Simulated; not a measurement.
Ligand exchange: SiH2(SiH3)Cl + C4H10BF → SiH2(SiH3)F + C4H10BCl

Gas-phase species: SiH2(SiH3)Cl, singlet; C4H10BF `CCB(F)CC`, singlet; SiH2(SiH3)F, singlet; C4H10BCl (chlorodiethylborane) `CCB(Cl)CC`, singlet. The partners trade Cl for F: Si–Cl and B–F bonds give way to Si–F and B–Cl.

Shapes, held fixed at every level: PBE0-D4/def2-TZVP. Flexible molecules stand in one conformer, not always the lowest. Programs: an electronic-structure code. The zero-point and thermal change to 298 K, harmonic and unscaled (PBE0-D4/def2-TZVP), is -1.2 kJ/mol.

**Question.** Estimate ΔH(298 K) of this reaction.

**Answer.** MP2/def2-TZVPP gives ΔH(298 K) = +12.0 kJ/mol; the levels span +12.0 to +37.4. The median of the levels is +19.6. No measured value is set beside it here. MP2/def2-TZVPP lies outside the range of the other correlated levels here, so it shouldn't be taken on trust.

```csv
level,kind,ΔH(298 K) (kJ/mol)
HF/def2-SVP,Hartree–Fock,+37.4
SPW92/def2-TZVPP,LDA,+19.6
r2SCAN-D4/def2-TZVPP,meta-GGA,+19.5
PBE0-D4/def2-TZVPP,global hybrid,+21.4
wB97M-V/def2-TZVPP,range-separated hybrid,+20.0
B2PLYP/def2-TZVPP,double hybrid,+18.9
MP2/def2-TZVPP,perturbation theory,+12.0
```

Run times: 32 timed runs behind this (inputs of 8 to 16 atoms) took 0.9 s to 7.2 min of wall time each (median 6.5 s), on 2 to 4 threads of Arm Neoverse V2 or Intel Xeon 6975P-C (where recorded). Some hosts were shared with other jobs. The program was a development build.
